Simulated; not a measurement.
Q: The mean radii <r> (bohr) of the occupied orbitals of an atom or ion are listed with their occupations. Calculated with a radial shooting solver on a logarithmic mesh with Libxc functionals: scalar-relativistic Kohn-Sham, PBE, spin-unpolarised, spherical densities, finite nucleus; Fermi nuclear charge, rms radius of each element as measured or else 0.836 A^(1/3) + 0.57 fm.

orbital  occ.      <r>
1s          2  0.01260
2s          2  0.05285
2p          6  0.04999
3s          2   0.1365
3p          6   0.1419
3d         10   0.1295
4s          2   0.2939
4p          6   0.3188
4d         10   0.3298
4f         14   0.3214
5s          2   0.6012
5p          6   0.6792
5d         10   0.7874
6s          2    1.317
6p          6    1.653
5f          8    1.185
7s          2    3.779
6d          1    3.203

Name the element and its charge.

A: Z = 97, berkelium, charge 0: Bk in [Rn] 5f8 6d1 7s2. The 1s radius gives Z: for a bare nucleus <r> = (2 gamma + 1)/(2Z) with gamma = sqrt(1 - (Z/c)^2), 0.01244 bohr for Z = 97, and screening makes it slightly larger (0.01260 here). The occupations add up to 97, and the charge is Z minus that.

The run behind this took 0.19 s of wall time on one thread (processor not recorded).
